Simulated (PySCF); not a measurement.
Computed magnetic data of one metal complex (SC-NEVPT2 in the d shell, PySCF, with spin-orbit coupling):

| T / K | χT / cm³ K mol⁻¹ | μeff / μB |
| --- | --- | --- |
| 2 | 0.133 | 1.03 |
| 5 | 0.144 | 1.07 |
| 10 | 0.164 | 1.15 |
| 20 | 0.204 | 1.28 |
| 30 | 0.244 | 1.40 |
| 50 | 0.328 | 1.62 |
| 75 | 0.449 | 1.90 |
| 100 | 0.581 | 2.15 |
| 150 | 0.837 | 2.59 |
| 200 | 1.052 | 2.90 |
| 250 | 1.219 | 3.12 |
| 300 | 1.349 | 3.29 |

Powder magnetisation at 2 K: 0.06 μB at 0.5 T, 0.12 μB at 1 T, 0.22 μB at 2 T, 0.30 μB at 3 T, 0.42 μB at 5 T, 0.48 μB at 7 T.

Task: Which of these complexes, all computed at model or optimised geometries, gave the data?
A. [V(CN)6]3- (d2, octahedral)
B. [Ti(NCH)2]2+ (d2, linear)
C. [Nb(NH3)4]3+ (d2, tetrahedral)
D. [Nb(NH3)3]3+ (d2, trigonal planar)

Result: B. [Ti(NCH)2]2+ (d2, linear) has NEVPT2: 2S+1 = 3, 3.29 μB at 300 K, 1.15 μB at 10 K, 0.48 μB at 7 T. The others: [Nb(NH3)4]3+ (d2, tetrahedral) has NEVPT2: 2S+1 = 3, 2.73 μB at 300 K, 2.71 μB at 10 K, 1.89 μB at 7 T; [V(CN)6]3- (d2, octahedral) has NEVPT2: 2S+1 = 3, 2.77 μB at 300 K, 1.19 μB at 10 K, 0.61 μB at 7 T; [Nb(NH3)3]3+ (d2, trigonal planar) has NEVPT2: 2S+1 = 3, 1.88 μB at 300 K, 0.34 μB at 10 K, 0.02 μB at 7 T.

The d shell alone is too small an active space for [Nb(NH3)4]3+ (an active orbital has only 0.64 squared overlap with the free ion's shell): its levels, fitted parameters, g values and moments show what this model gives and aren't sound predictions.

The d shell alone is too small an active space for [V(CN)6]3- (an active orbital has only 0.69 squared overlap with the free ion's shell): its levels, fitted parameters, g values and moments show what this model gives and aren't sound predictions.

The d shell alone is too small an active space for [Nb(NH3)3]3+ (an active orbital has only 0.62 squared overlap with the free ion's shell): its levels, fitted parameters, g values and moments show what this model gives and aren't sound predictions.

On [Ti(NCH)2]2+: The geometry is a model, and the complex may not exist in this form. An active orbital has only 0.71 squared overlap with the free ion's shell, so the metal shell alone is a small active space here.

Cost: 4 timed runs behind this (inputs of 7 to 17 atoms) needed 7.9 to 30 s of wall time each, on one thread of various Arm Neoverse processors. The hosts were shared with other jobs, which can slow a run.
